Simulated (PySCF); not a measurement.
**Rn⁺ (radon, charge +1) across methods**

[Xe] 4f14 5d10 6s1 6p5 6d1, one real determinant (an excited configuration). Computed with PySCF 2.14 in aug-cc-pVQZ-PP with ECP60MDF, with a scalar-relativistic core potential.

```json
{"method": "r2SCAN0", "E (hartree)": "-287.3440", "mean ε 6p α (eV)": "-21.370", "mean ε 6p β (eV)": "-18.908", "mean ε 6d α (eV)": "-6.857", "Σ⟨r²⟩ (bohr²)": "68.56", "⟨S²⟩": "3.754"}
{"method": "r2SCAN", "E (hartree)": "-287.4039", "mean ε 6p α (eV)": "-20.051", "mean ε 6p β (eV)": "-18.078", "mean ε 6d α (eV)": "-6.250", "Σ⟨r²⟩ (bohr²)": "68.61", "⟨S²⟩": "3.754"}
{"method": "PBE0", "E (hartree)": "-287.2913", "mean ε 6p α (eV)": "-20.969", "mean ε 6p β (eV)": "-18.791", "mean ε 6d α (eV)": "-6.838", "Σ⟨r²⟩ (bohr²)": "68.54", "⟨S²⟩": "3.752"}
{"method": "PBEsol", "E (hartree)": "-287.0555", "mean ε 6p α (eV)": "-19.499", "mean ε 6p β (eV)": "-17.941", "mean ε 6d α (eV)": "-6.168", "Σ⟨r²⟩ (bohr²)": "68.42", "⟨S²⟩": "3.752"}
{"method": "UHF", "E (hartree)": "-286.14305", "mean ε 6p α (eV)": "-24.641", "mean ε 6p β (eV)": "-20.250", "mean ε 6d α (eV)": "-8.236", "Σ⟨r²⟩ (bohr²)": "70.08", "⟨S²⟩": "3.757"}
{"method": "LDA", "E (hartree)": "-286.9434", "mean ε 6p α (eV)": "-19.600", "mean ε 6p β (eV)": "-18.195", "mean ε 6d α (eV)": "-6.174", "Σ⟨r²⟩ (bohr²)": "68.54", "⟨S²⟩": "3.751"}
{"method": "PBE", "E (hartree)": "-287.3141", "mean ε 6p α (eV)": "-19.476", "mean ε 6p β (eV)": "-17.906", "mean ε 6d α (eV)": "-6.211", "Σ⟨r²⟩ (bohr²)": "68.58", "⟨S²⟩": "3.752"}
{"method": "M06-L", "E (hartree)": "-287.4124", "mean ε 6p α (eV)": "-19.336", "mean ε 6p β (eV)": "-17.673", "mean ε 6d α (eV)": "-6.085", "Σ⟨r²⟩ (bohr²)": "68.92", "⟨S²⟩": "3.753"}
```

**Question.** Estimate the same row for MN15.

**Answer.** E (hartree) = -286.6639; mean ε 6p α (eV) = -21.598; mean ε 6p β (eV) = -19.437; mean ε 6d α (eV) = -7.088; Σ⟨r²⟩ (bohr²) = 68.28; ⟨S²⟩ = 3.753.

⟨L²⟩ = 7.91 against 12 for a pure F term, so this real determinant mixes terms. Energies and moments cover only the electrons outside the core potential. Spin-orbit coupling, absent here, splits the open shell strongly. The outer electron is Rydberg-like, and this basis confines it to a smaller radius and binds it less than a complete one would.
